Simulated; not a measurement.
Reactions of CH7BN2O (`NCB(N)O`).

Gas-phase electronic energies from the program, PBE0-D4/def2-TZVP geometries. CBS: MP2 limit from def2 TZ/QZ plus the TZ coupled-cluster correction, frozen cores. This one scheme is used for every species. Functionals use def2-TZVPP. For Se outer-core shells are correlated without core-valence functions, which leaves a few kJ/mol of doubt a bond. Scalar relativity is left out up to krypton. One conformer a species, not always the lowest.

```
                                reaction  CCSD(T)/CBS(def2) (kJ/mol)
       `NCB(N)O` + CH₄ → `CB(O)CN` + NH₃                         121
  `NCB(N)O` + CH₃OH → `COB(N)O` + CH₃NH₂                        -107
      `NCB(N)O` + HCl → `NCB(O)Cl` + NH₃                          29
           `NCB(N)O` + H₂ → `NCBO` + NH₃                          85
`NCB(N)O` + H₂Se → `NB(O)[SeH]` + CH₃NH₂                         -35
                     `NCB(N)O` → `NBOCN`                           ?
    `NCB(N)O` + HCl → `NB(O)Cl` + CH₃NH₂                           ?
     `NCB(N)O` + H₂O → `NB(O)O` + CH₃NH₂                         -98
   `NCB(N)O` + `O=CO` → `NCOC=O` + `NBO`                          51
           `NCB(N)O` + H₂ → `NBCN` + H₂O                           ?
```

(1) Fill in the missing values. (Estimate.)

Largest T1 diagnostic: 0.016, for `O=CO`.

Results:

(1) Computed: `NCB(N)O` → `NBOCN`: +71.5 kJ/mol; `NCB(N)O` + HCl → `NB(O)Cl` + CH₃NH₂: -79.7 kJ/mol; `NCB(N)O` + H₂ → `NBCN` + H₂O: +108.1 kJ/mol.

Wall times of runs on species here (2 to 13 atoms): PBE0-D4/def2-TZVPP single point (21 runs), 0.05 to 3.4 s each; PBE0-D4/def2-TZVP vibrational analysis (18 runs), 0.15 s to 2.8 min each. They ran on 2 to 4 threads of various AMD EPYC, Arm Neoverse and Intel Xeon processors (where recorded). Some hosts were shared, so the times are rough. The program was a development build.
